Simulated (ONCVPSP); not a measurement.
## Configuration tests for berkelium (ONCV)

ONCVPSP 4.0.1 input, shortened (lines: element, Z, core and valence counts, functional; n l f; lmax; l rc ep ncon nbas qcut; lloc lpopt rc5 dvloc0; l nproj debl; icmod fcfact rcfact), PBE, fully relativistic:

```
  Bk 97.00   12    5        4      upf
    1    0    2.00
    2    0    2.00
    2    1    6.00
    3    0    2.00
    3    1    6.00
    3    2   10.00
    4    0    2.00
    4    1    6.00
    4    2   10.00
    4    3   14.00
    5    0    2.00
    5    1    6.00
    5    2   10.00
    5    3    9.00
    6    0    2.00
    6    1    6.00
    7    0    2.00
    3
    0    2.45    0.00    5    9    5.60
    1    2.05    0.00    5   10    5.80
    2    1.05    0.00    4    8   17.90
    3    1.00    0.00    4    8    9.80
    4    5    0.90    0.00
    0    3    2.40
    1    2    0.50
    2    1    0.60
    3    3    3.30
    2    0.60    0.90
```

Open shells are filled in proportion to 2j + 1.

In the p channel the program set the typed energies aside and used -0.771, 0.250 Ha (j = l + 1/2; the other j can differ).

Energies are relative to the spin-unpolarised reference configuration 5d10 5f9 6s2 6p6 7s2; without spin polarisation the order of configurations can differ from experiment. Not all tests gave a result: 1 of 4 tests not solved or not reliable.

| valence configuration | charge | ΔE all-electron (eV) | error AE − PS (meV) |
| --- | --- | --- | --- |
| 5d10 5f9 6s2 6p6 7s1 | +1 | 6.548 | +1.0 |
| 5d10 5f9 6s2 6p6 7s0 | +2 | 18.739 | +1.9 |
| 5d10 5f9 6s1 6p6 7s2 | +1 | 59.652 | -48 |

Note: ghosts flagged at negative energy: s at -423.3 eV, p3/2 at -257.1 eV, f7/2 at -422.5 eV, p1/2 at -163.8 eV; GHOST(+) flagged for f5/2 at 24.2 eV, s at 245.3 eV. A true bound ghost makes a file unfit for plane-wave use.

The ONCVPSP run behind this needed 11 s (wall time) on one thread (processor not recorded).
